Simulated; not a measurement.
## Energy profile

The step: C₂H₇BO ([CH3][B]([CH3])[OH]) → CH₃BO ([CH3][B][O]) + CH₄; bonds formed: C2–H4; bonds broken: B1–C2, O3–H4 (atoms numbered as in the saddle structure below).

```tsv
atom	x (Å)	y (Å)	z (Å)
B1	-0.4617	0.0779	-0.5513
C2	0.8740	0.9817	0.3669
O3	-0.8860	0.8551	-1.4869
H4	0.1027	1.3045	-0.6763
C5	-0.7190	-1.3470	0.0248
H6	1.7026	0.2833	0.2586
H7	0.4704	0.9700	1.3784
H8	1.2752	1.9898	0.1900
H9	-1.0071	-1.3138	1.0790
H10	0.1722	-1.9769	-0.0445
H11	-1.5232	-1.8245	-0.5389
```

Electronic energies by CCSD(T) at an estimated basis limit (MP2 extrapolated from triple and quadruple zeta, plus CCSD(T) − MP2 in triple zeta), on PBE0-D4/def2-TZVP structures; C2H7BO, singlet; no counterpoise correction. Computed with an electronic-structure code (basis: def2-TZVPP and def2-QZVPP); correlated methods freeze the cores. Extrapolation: Hartree–Fock as exp(−7.88 √X), correlation as X^−2.97.

(1) Give the profile in eV, counted from the start structure. (To be estimated.)

No T1 diagnostic of these runs exceeds 0.017. The start structure is not quite a true minimum (one mode of 51i cm⁻¹).

Answers

(1) The calculation gives:
```tsv
point	eV
start structure	0.000
saddle	2.702
end structure	0.301
separated: CH3BO (linked as [CH3][B][O]; B1, O3, C5, H9, H10, H11; singlet) + CH4 (C2, H4, H6, H7, H8; singlet)	0.350
```

For scale, one of the runs: CCSD(T)/def2-TZVPP, 222 basis functions, launched by `dft run in.yaml --threads 4 --pin off --events-out ev --progress --plain --max-ram 9574MiB`. The run took 96 s on 4 CPU threads of an Intel Xeon (shared host), with 3.7 GiB of host memory at its peak.
